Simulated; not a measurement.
Total energies of WCp2(SH)2 (C₁₀H₁₂S₂W) from the program at PBE-D4/def2-SVP, gas phase (1 Eh = 27.2114 eV = 2625.5 kJ/mol). The reference geometry is relaxed at PBE-D4/def2-SVP.

```xyz
25

W     0.0730    0.2218   -0.0907
C    -1.5053   -1.4100    0.0117
C    -1.1546   -1.2681   -1.3823
C    -1.6656    0.0083   -1.8021
C    -2.2650    0.6516   -0.6946
C    -2.1497   -0.1953    0.4578
H    -1.3650   -2.3130    0.6149
H    -0.6937   -2.0216   -2.0311
H    -1.5292    0.4502   -2.7942
H    -2.6644    1.6708   -0.6931
H    -2.5624    0.0046    1.4532
C     0.7127   -1.0769    1.8170
C     1.1155    0.2767    1.9941
C     2.0903    0.5616    0.9647
C     2.2916   -0.6321    0.1907
C     1.4321   -1.6330    0.7040
H    -0.0373   -1.5990    2.4226
H     0.7752    0.9668    2.7731
H     2.5914    1.5205    0.8049
H     2.9489   -0.7283   -0.6796
H     1.3065   -2.6410    0.2892
S     1.1640    1.0115   -2.1243
H     1.0548    2.3795   -2.0052
S    -0.2460    2.5746    0.4483
H     0.2822    3.2199   -0.6490
```

```json
{"state": "charge 0 singlet", "geometry": "reference", "energy (Eh)": "-1250.54715"}
{"state": "charge 1 doublet", "geometry": "reference", "energy (Eh)": "-1250.29706"}
{"state": "charge -1 doublet", "geometry": "reference", "energy (Eh)": "-1250.53285"}
{"state": "charge 0 triplet", "geometry": "relaxed at PBE-D4/def2-SVP", "energy (Eh)": "-1250.50845"}
```

In the def2 sets W takes a core potential; there is no spin–orbit coupling.

Q: Work out the vertical ionisation energy to the doublet.

A: E(charge 1 doublet) − E(charge 0 singlet) = -1250.29706 − (-1250.54715) = 0.25009 Eh = 6.81 eV. For comparison, −ε of the highest occupied level is 4.45 eV at this level, 2.36 eV less.

Q: Work out the vertical electron affinity, to the doublet.

A: E(charge 0 singlet) − E(charge -1 doublet) = -1250.54715 − (-1250.53285) = -0.01430 Eh = -0.39 eV; negative, so the extra electron isn't bound. The basis lacks diffuse functions, which makes affinities too small.

Q: Give the fundamental gap IE − EA, the Mulliken electronegativity (IE + EA)/2 and the hardness (IE − EA)/2.

A: From the values in Eh: IE − EA = 0.25009 − (-0.01430) = 0.26439 Eh = 7.19 eV; (IE + EA)/2 = 3.21 eV; (IE − EA)/2 = 3.60 eV. The HOMO–LUMO gap of the same run is 2.69 eV, 4.50 eV smaller than the fundamental gap.

Q: Which of the charge 0 states is lowest, and how far above it are the others?

A: The singlet. triplet: -1250.50845 − (-1250.54715) = 0.03870 Eh = 101.6 kJ/mol.

At PBE-D4/def2-SVP the highest occupied level of the charge -1 doublet lies above zero (up to 2.66 eV). By energy differences it is unbound by 0.39 eV (vertical, against the charge 0 singlet, at PBE-D4/def2-SVP) and held by the finite basis.

Timing: 4 timed runs behind this (PBE-D4/def2-SVP single point; inputs of 25 atoms) needed 7 to 24 s of wall time each, on 4 threads of Intel Xeon Platinum 8259CL. Launch command: `dft run in.yaml --threads 4 --pin off --events-out ev --progress --plain --max-ram 6963MiB`. The hosts were shared, so the times are rough. The program was a development build.
